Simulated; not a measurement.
Am12+, configuration [Hg] 5f1 6p2.

Calculated with a radial shooting solver on a logarithmic mesh with Libxc functionals: Dirac Kohn-Sham, PBEsol, spin-unpolarised, spherical densities, point nucleus; open shells are shared between the two j in proportion to 2j + 1.

Energy parts (eV):
total: -829301.59
kinetic: 1037577.36
electron-nucleus: -2144002.81
Hartree: 290544.11
exchange-correlation: -13420.26

Orbitals (lengths in bohr, moments of r in powers of bohr; <r^-3> diverges for s and p1/2; r(max) is where P^2 peaks):
orbital      occ.  eigenvalue (eV)      <r>  <r^-3>    r(max)
1s1/2           2        -125503.2  0.01299       -  0.007640
2s1/2           2        -23893.82  0.05372       -   0.04616
2p1/2           2        -23063.45  0.04333       -   0.03265
2p3/2           4        -18566.95  0.05399   39710   0.04199
3s1/2           2        -6247.336   0.1401       -    0.1305
3p1/2           2        -5871.371   0.1314       -    0.1206
3p3/2           4        -4826.384   0.1505    9990    0.1391
3d3/2           4        -4241.428   0.1295    1784    0.1067
3d5/2           6        -4033.503   0.1351    1347    0.1115
4s1/2           2        -1772.136   0.3035       -    0.2900
4p1/2           2        -1601.515   0.3013       -    0.2857
4p3/2           4        -1324.065   0.3386    2688    0.3211
4d3/2           4        -1055.613   0.3338   454.0    0.3083
4d5/2           6        -1005.137   0.3448   333.1    0.3183
4f5/2           6        -651.9741   0.3305   84.11    0.2683
4f7/2           8        -638.4179   0.3358   78.39    0.2726
5s1/2           2        -552.7314   0.6218       -    0.5956
5p1/2           2        -484.3563   0.6427       -    0.6104
5p3/2           4        -414.0668   0.7170   683.6    0.6809
5d3/2           4        -312.9205   0.7806   100.5    0.7247
5d5/2           6        -301.8962   0.8037   73.31    0.7463
6s1/2           2        -224.8155    1.219       -     1.183
6p1/2    0.666667        -199.8558    1.292       -     1.249
5f5/2    0.428571        -187.4102   0.9772   12.87    0.8645
5f7/2    0.571429        -185.3878   0.9893   11.99    0.8761
6p3/2     1.33333        -180.7600    1.415   190.4     1.377
6d3/2           0        -144.6388    1.602   27.31     1.554
6d5/2           0        -141.6179    1.636   20.32     1.591
7s1/2           0        -122.1124    2.103       -     2.136

The highest occupied level is 6p3/2 at -180.76 eV. For comparison, the ionisation energy in NIST's Atomic Spectra Database is 206 eV (theoretical). In exact Kohn-Sham theory the highest level is minus the ionisation energy; the functional's error, spin-orbit coupling or QED terms that a run lacks, the filling of open shells and the uncertainty of a tabulated value can all part the two. Summed over all electrons, <r^2> = 24.33 bohr^2, which gives a Langevin (diamagnetic) susceptibility term of -19.3 x 10^-6 cm^3/mol.

Beside tabulated values, note that spin-unpolarised runs miss the spin-polarisation part of the exchange energy of open shells.

The calculation behind this needed 0.24 s of wall time on one thread (processor not recorded).
